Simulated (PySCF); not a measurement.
# Ionisation energy of Ra⁷³⁺ by level of theory

Ra⁷³⁺ [Ne] 3s2 3p3 [3p1/2^2 3p3/2^1, M_J = 3/2] → Ra⁷⁴⁺ [Ne] 3s2 3p2 [3p1/2^2, M_J = 0], as a difference of total energies. All numbers are calculated (PySCF 2.14, the two-component X2C-1e Hamiltonian, in an uncontracted even-tempered set (17 s from 28 bohr⁻², ratio 2.4; 15 p from 36 bohr⁻², ratio 2.4; 4 d from 120 bohr⁻², ratio 2.6; 4 f from 180 bohr⁻², ratio 2.6)). Correlated levels: 1s2 frozen; the 50 highest virtual spinors dropped. "Screened" scales the spin-orbit matrix elements by Boettger's factors to mimic the two-electron term; Breit and QED terms are absent.

```json
{"method": "GHF (spin-free)", "ionisation energy (eV)": "9456.4"}
{"method": "GMP2 (spin-free)", "ionisation energy (eV)": "9457.1"}
{"method": "GHF (screened spin-orbit)", "ionisation energy (eV)": "9202.2"}
{"method": "GMP2 (screened spin-orbit)", "ionisation energy (eV)": "9203.0"}
```

Breit and QED terms and the two-electron picture change are absent.

The spin-free rows relax to the high-spin LS determinant and lack the spin-orbit shift.

The labels give the starting determinants; with spin-orbit coupling the two ends relaxed to ⟨J²⟩ = 3.75, ⟨L²⟩ = 2.68, ⟨S²⟩ = 1.50 and ⟨J²⟩ = 0.00, ⟨L²⟩ = 1.37, ⟨S²⟩ = 1.37.

For comparison: 9200 ± 90 eV (theoretical estimate listed by NIST; NIST Atomic Spectra Database, ionization energies).
